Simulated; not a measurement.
Consider the redistribution: `B[C](F)(Cl)[GeH3]` + `CC#C[SiH3]` → `[SiH3]C#[C][GeH3]` + `BC(C)(F)Cl`.

Program: an electronic-structure code. Geometries: PBE0-D4/def2-TZVP. ΔE: electronic, gas phase. CCSD(T)/CBS adds triple-zeta CCSD(T) − MP2 to the extrapolated MP2 energy (def2 sets, frozen cores). Functionals use def2-TZVPP. B3LYP here is the variant with VWN-RPA as its local correlation; programs differ in this. For Ge outer-core shells are correlated without core-valence functions, which leaves a few kJ/mol of doubt a bond. Scalar relativity is left out up to krypton. Close contacts that the SMILES don't draw, and that count in the energies: Cl···B 2.11 Å in `B[C](F)(Cl)[GeH3]`; Cl···B 2.08 Å in `BC(C)(F)Cl`.

```
             level  ΔE (kcal/mol)  difference from CCSD(T)/CBS
            PBE-D4           -7.4                          2.2
         r2SCAN-D4           -9.0                          0.6
           PBE0-D4           -8.2                          1.4
          B3LYP-D4           -8.3                          1.3
           ωB97X-V           -9.0                          0.6
           ωB97M-V           -9.2                          0.4
            B2PLYP           -9.6                          0.0
               PBE           -7.6                          2.0
            r2SCAN           -9.0                          0.6
              PBE0           -8.4                          1.2
             B3LYP           -8.7                          0.9
     HF/def2-TZVPP          -11.5                         -1.9
    MP2/def2-TZVPP          -10.5                         -0.9
SCS-MP2/def2-TZVPP          -10.8                         -1.2
   CCSD/def2-TZVPP          -10.4                         -0.8
CCSD(T)/def2-TZVPP          -10.5                         -0.9
     HF/def2-QZVPP          -11.5                         -1.9
    MP2/def2-QZVPP          -10.0                         -0.4
SCS-MP2/def2-QZVPP          -10.3                         -0.7
      HF/CBS(def2)          -11.5                         -1.9
     MP2/CBS(def2)           -9.7                         -0.1
    CCSD/CBS(def2)           -9.6                          0.0
       CCSD(T)/CBS           -9.6                            0
```

Largest T1 diagnostic among the species: 0.013.

From PBE to PBE0 (25 % exact exchange), in def2-TZVPP and without D4, ΔE moves by −0.9 kcal/mol. In def2-TZVPP, CCSD(T) changes the Hartree–Fock value by +1.0 kcal/mol (the triples alone add −0.0 kcal/mol) and MP2 changes it by +1.0 kcal/mol.

CCSD(T)/CBS has its own doubt, a few kJ/mol and more with outer-core shells, so smaller differences from it don't rank the levels.

Wall times of runs on species here (10 atoms): PBE-D4/def2-TZVPP single point (4 runs), 0.8 to 3.1 s each; B3LYP-D4/def2-TZVPP single point (4 runs), 1.4 to 6.5 s each; B97M-V/def2-TZVPP single point (3 runs), 2.1 to 12 s each; wB97M-V/def2-TZVPP single point (4 runs), 3.1 to 15 s each; PBE0-D4/def2-TZVP relaxation (4 runs), 4.7 to 43 s each; PBE0-D4/def2-TZVP vibrational analysis (3 runs), 43 s to 2.7 min each. They ran on 2 to 4 threads of various AMD EPYC and Arm Neoverse processors (where recorded). Some hosts were shared, so the times are rough. The program was a development build.
